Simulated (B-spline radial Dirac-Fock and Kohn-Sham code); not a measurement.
# Auger decay of the 4d5/2 hole in Fm³⁺

System: the Fm³⁺ ion in the configuration [Rn] 5f11, inside a Watson sphere of charge -3 and radius 2.2 Å (a model of the Madelung potential; inside it an electron's potential energy is raised by 19.6 eV).

These are calculated numbers from a radial B-spline solver; the model is one-electron (LDA, Dirac) transition rates at Dirac-Fock energies. Kinetic energies are configuration averages from the vacuum level; the two-hole energies are estimated from single-hole states.

```csv
transition,kinetic energy (eV),width (meV),share (%)
N5-N7O2,–,986,14.4
N5-N6O3,–,111,1.6
N5-N7O3,–,853,12.5
N5-N6O5,–,760,11.1
N5-N7O4,–,858,12.5
N5-N7O5,–,1480,21.7
N5-N7P1,–,180,2.6
N5-N7P2,–,159,2.3
N5-O1O5,370.0,96.0,1.4
N5-N7P3,–,123,1.8
N5-N7O7,–,114,1.7
N5-O2O5,453.2,91.6,1.3
N5-O3O5,550.9,118,1.7
N5-O4O5,674.0,121,1.8
N5-O5O5,688.8,133,1.9
N5-O5O7,829.1,99.1,1.4
```

A dash stands for an energy that rests on an unreliable hole state.

Coster-Kronig rates are the weakest part of this model and often come out 1.5 to 2.5 times too large. The listed channels hold 92 % of the non-radiative rate. Summed by principal shells, of 6.84 eV in all: NNO 77.7 %, NOO 14.0 %, NNP 7.3 %, NOP 1.0 %.
